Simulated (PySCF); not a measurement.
A series of related molecules.

All values: wB97X-D/def2-SVPD (PySCF) at PBE0-D3(BJ)/def2-SVP geometries, gas phase, one conformer each. Core orbitals are frozen in the response; Δα² is half the sum of the squared differences of the principal polarisabilities.

Question: Rank by mean static polarisability, highest first.
A. `C=C[SiH]1CCCC1`
B. `FB(F)[SiH]1CCCC1`
C. `c1csc([SiH]2CCCC2)c1`
D. `O=C(O)[SiH]1CCCC1`
E. `[SiH3]O[SiH]1CCCC1`
F. `C1CC[SiH](C1)OC`

Answer: C (19.67 Å³), E (14.72 Å³), A (14.04 Å³), D (13.28 Å³), F (12.83 Å³), B (12.61 Å³).

Question: Rank by dipole moment, highest first.
A. `[F:1][B:2]([F:3])[SiH:4]1[CH2:5][CH2:6][CH2:7][CH2:8]1` with F1–B2–Si4–C5 115°, B2–Si4–C5–C6 100°, Si4–C5–C6–C7 39°, C5–C6–C7–C8 -51°, C6–C7–C8–Si4 36°
B. `[SiH3:1][O:2][SiH:3]1[CH2:4][CH2:5][CH2:6][CH2:7]1` with Si1–O2–Si3–C4 -170°, O2–Si3–C4–C5 -128°, Si3–C4–C5–C6 35°, C4–C5–C6–C7 -50°, C5–C6–C7–Si3 38°
C. `[O:1]=[C:2]([OH:3])[SiH:4]1[CH2:5][CH2:6][CH2:7][CH2:8]1` with O1–C2–O3–H 0°, O1–C2–Si4–C5 -138°, C2–Si4–C5–C6 -124°, Si4–C5–C6–C7 34°, C5–C6–C7–C8 -51°, C6–C7–C8–Si4 40°
D. `[CH2:1]=[CH:2][SiH:3]1[CH2:4][CH2:5][CH2:6][CH2:7]1` with C1–C2–Si3–C4 -50°, C2–Si3–C4–C5 106°, Si3–C4–C5–C6 37°, C4–C5–C6–C7 -50°, C5–C6–C7–Si3 37°
E. `[cH:1]1[cH:2][s:3][c:4]([SiH:5]2[CH2:6][CH2:7][CH2:8][CH2:9]2)[cH:10]1` with S3–C4–Si5–C6 50°, C4–Si5–C6–C7 -130°, Si5–C6–C7–C8 35°, C6–C7–C8–C9 -50°, C7–C8–C9–Si5 38°

Answer: C (2.47 D), A (1.80 D), B (0.80 D), D (0.54 D), E (0.18 D).

Question: Rank by vertical ionisation energy (ΔSCF), highest first.
A. `c1csc([SiH]2CCCC2)c1`
B. `O=C(O)[SiH]1CCCC1`
C. `FB(F)[SiH]1CCCC1`
D. `C1CC[SiH](OC)C1`
E. `C=C[SiH]1CCCC1`

Answer: C (10.29 eV), B (9.79 eV), D (9.55 eV), E (9.37 eV), A (8.54 eV).

All values together:

```
              SMILES    formula  μ (D)  HOMO (eV)  LUMO (eV)  α (Å³)  Δα (Å³)  electrons  α per electron (Å³)  ΔSCF removal energy (eV)
    FB(F)[SiH]1CCCC1  C4H9BF2Si   1.80     -10.13       0.80   12.61     2.57         70                0.180                     10.29
c1csc([SiH]2CCCC2)c1   C8H12SSi   0.18      -8.56       0.95   19.67     8.11         90                0.219                      8.54
       CO[SiH]1CCCC1   C5H12OSi   0.83      -9.42       2.28   12.83     2.86         64                0.200                      9.55
   O=C(O)[SiH]1CCCC1  C5H10O2Si   2.47      -9.53       1.13   13.28     3.25         70                0.190                      9.79
  [SiH3]O[SiH]1CCCC1  C4H12OSi2   0.80      -9.61       1.84   14.72     3.18         72                0.205                      9.71
      C=C[SiH]1CCCC1    C6H12Si   0.54      -9.26       1.21   14.04     2.64         62                0.226                      9.37
```

Conformers: `[F:1][B:2]([F:3])[SiH:4]1[CH2:5][CH2:6][CH2:7][CH2:8]1` with F1–B2–Si4–C5 115°, B2–Si4–C5–C6 100°, Si4–C5–C6–C7 39°, C5–C6–C7–C8 -51°, C6–C7–C8–Si4 36°; `[cH:1]1[cH:2][s:3][c:4]([SiH:5]2[CH2:6][CH2:7][CH2:8][CH2:9]2)[cH:10]1` with S3–C4–Si5–C6 50°, C4–Si5–C6–C7 -130°, Si5–C6–C7–C8 35°, C6–C7–C8–C9 -50°, C7–C8–C9–Si5 38°; `[CH3:1][O:2][SiH:3]1[CH2:4][CH2:5][CH2:6][CH2:7]1` with C1–O2–Si3–C4 179°, O2–Si3–C4–C5 -127°, Si3–C4–C5–C6 34°, C4–C5–C6–C7 -50°, C5–C6–C7–Si3 39°; `[O:1]=[C:2]([OH:3])[SiH:4]1[CH2:5][CH2:6][CH2:7][CH2:8]1` with O1–C2–O3–H 0°, O1–C2–Si4–C5 -138°, C2–Si4–C5–C6 -124°, Si4–C5–C6–C7 34°, C5–C6–C7–C8 -51°, C6–C7–C8–Si4 40°; `[SiH3:1][O:2][SiH:3]1[CH2:4][CH2:5][CH2:6][CH2:7]1` with Si1–O2–Si3–C4 -170°, O2–Si3–C4–C5 -128°, Si3–C4–C5–C6 35°, C4–C5–C6–C7 -50°, C5–C6–C7–Si3 38°; `[CH2:1]=[CH:2][SiH:3]1[CH2:4][CH2:5][CH2:6][CH2:7]1` with C1–C2–Si3–C4 -50°, C2–Si3–C4–C5 106°, Si3–C4–C5–C6 37°, C4–C5–C6–C7 -50°, C5–C6–C7–Si3 37°.

By how much does the ΔSCF value exceed −ε(HOMO) over the species that have both?

By -0.02 to 0.26 eV, 0.12 eV on average, over 6 species.

Timing: 6 timed runs behind this (TDDFT wB97X-D/def2-SVPD; inputs of 17 to 22 atoms) took 3.1 to 6.8 min of wall time each (median 5.4 min), on one thread of various Arm Neoverse processors. The hosts were shared with other jobs, which can slow a run.
